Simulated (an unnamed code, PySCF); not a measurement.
C$_{4}$H$_{12}$NSi, doublet, at a GFN2-xTB geometry. Base run: CASSCF(3,5)/STO-3G in PySCF.

PySCF was given this input:
```python
from pyscf import gto, scf, mcscf
import numpy

mol = gto.Mole()
mol.atom = '''
    C    -1.932392   -1.471122    0.256960
    C    -1.325536   -0.461714   -0.719366
    N    -0.068383    0.093257   -0.287132
    Si   -0.046284    1.474586    0.751116
    C     1.044349   -0.822343   -0.372745
    C     2.388326   -0.116286   -0.298939
    H    -2.068235   -1.005307    1.230547
    H    -1.283252   -2.335799    0.372053
    H    -2.897655   -1.810764   -0.110363
    H    -2.028913    0.361736   -0.861339
    H    -1.178087   -0.946376   -1.693732
    H    -1.419466    1.933398    0.932142
    H     0.822146    2.502210    0.180500
    H     0.997663   -1.580431    0.425277
    H     0.971863   -1.354223   -1.331125
    H     3.189804   -0.836278   -0.448741
    H     2.454539    0.647922   -1.068719
    H     2.517757    0.355698    0.672341
'''
mol.basis = 'sto-3g'
mol.charge = 0
mol.spin = 1
mol.verbose = 4
mol.build()

mf = scf.ROHF(mol)
mf.kernel()
mc = mcscf.CASSCF(mf, 5, 3)
mc.fix_spin_(ss=0.75)
mc.kernel()
occ = numpy.linalg.eigvalsh(mc.fcisolver.make_rdm1(mc.ci, mc.ncas, mc.nelecas))[::-1]
ss = mc.fcisolver.spin_square(mc.ci, mc.ncas, mc.nelecas)[0]
print('natural occupations', occ.round(4), ' <S^2>', round(ss, 4))
```

Programs used: unnamed code, PySCF; a row that names a program was run with it.

The base run was repeated with changes; each row names its change, and settings that it needs were set with it.

```tsv
change	ΔE vs base (kcal/mol)	natural occupations	<S^2> of the state
base	0.000	1.98 1.00 0.01 0.00 0.00	0.75
orbitals = fixed (CASCI)	6.86	2.00 1.00 0.00 0.00 0.00	0.75
active space = 3 electrons, 3 orbitals	0.88	1.99 1.00 0.01	0.75
active space = 5 electrons, 6 orbitals	[?]	[?]	0.75
correction = SC-NEVPT2	-172.2	1.98 1.00 0.01 0.00 0.00	0.75
active space = 9 electrons, 8 orbitals	[?]	[?]	0.75
active space = 3 electrons, 4 orbitals	0.281	1.99 1.00 0.01 0.00	0.75
orbitals = fixed (CASCI); correction = SC-NEVPT2	-171.4	2.00 1.00 0.00 0.00 0.00	0.75
state_average = 2 states	[?]	-	-
fix_spin_ = off	0.000	1.98 1.00 0.01 0.00 0.00	0.75
code = unnamed	-2.04	-	-
```

Question: Some entries are withheld; supply them.

Answer: 
- active space = 5 electrons, 6 orbitals, ΔE vs base (kcal/mol): -12.27
- active space = 5 electrons, 6 orbitals, natural occupations: 1.98 1.98 1.00 0.02 0.02 0.00
- active space = 9 electrons, 8 orbitals, ΔE vs base (kcal/mol): -25.84
- active space = 9 electrons, 8 orbitals, natural occupations: 1.99 1.99 1.97 1.97 1.00 0.03 0.02 0.02
- state_average = 2 states, ΔE vs base (kcal/mol): 13.84

Active orbitals are taken around the Fermi level unless the row says otherwise; CASSCF can end in different local minima, and two programs can end on different orbitals. State-averaged rows give the lowest state.

Open shells are given as the SCF converged; they aren't shown to be the lowest states, and a large step between rows can be another state.
